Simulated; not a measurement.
Reaction (formal exchange of groups at a Te–C bond): `C#CC[TeH]` + `[SiH3]S` → `S[SiH2][TeH]` + `C#CC`

Calculated with an electronic-structure code (gas phase, PBE0-D4/def2-TZVP geometries, no zero-point term in ΔE). CCSD(T)/CBS is the MP2 limit (def2-TZVPP, def2-QZVPP) plus CCSD(T) − MP2 in def2-TZVPP, frozen cores. This one scheme is used for every species. Elements past krypton have def2 core potentials. For Te outer-core shells are correlated without core-valence functions, which leaves a few kJ/mol of doubt a bond. Each species was taken in one conformer, which may not be the lowest.

```csv
level,ΔE (eV)
CCSD(T)/def2-SVP,-1.06
CCSD/CBS(def2),-1.08
```

**Question.** What does CCSD(T)/CBS give? (An estimate is asked.)

**Answer.** Computed: -1.07 eV. The listed levels differ from it by 0.01, -0.01 eV.

Largest T1 diagnostic among the species: 0.011.

From r2SCAN to r2SCAN0 (25 % exact exchange), in def2-TZVPP and without D4, ΔE moves by −0.04 eV. In def2-TZVPP, CCSD(T) changes the Hartree–Fock value by +0.07 eV (the triples alone add +0.01 eV) and MP2 changes it by +0.04 eV. Leaving LDA and LC-ωPBE aside and taking each functional with its dispersion term where it has one, the values, not all of them listed here, spread over 0.15 eV, from r2SCAN0-D4 to BLYP-D4.

CCSD(T)/CBS has its own doubt, a few kJ/mol and more with outer-core shells, so smaller differences from it don't rank the levels.

Wall-clock times of runs on species here (6 to 8 atoms): CCSD(T)/def2-SVP single point (4 runs), 0.45 to 4.5 s each; PBE0-D4/def2-TZVP vibrational analysis (4 runs), 21 s to 1.9 min each. They ran on 2 to 4 threads of Arm Neoverse V1 or Arm Neoverse V2 (where recorded). Some hosts were shared, so the times are rough. The program was a development build.
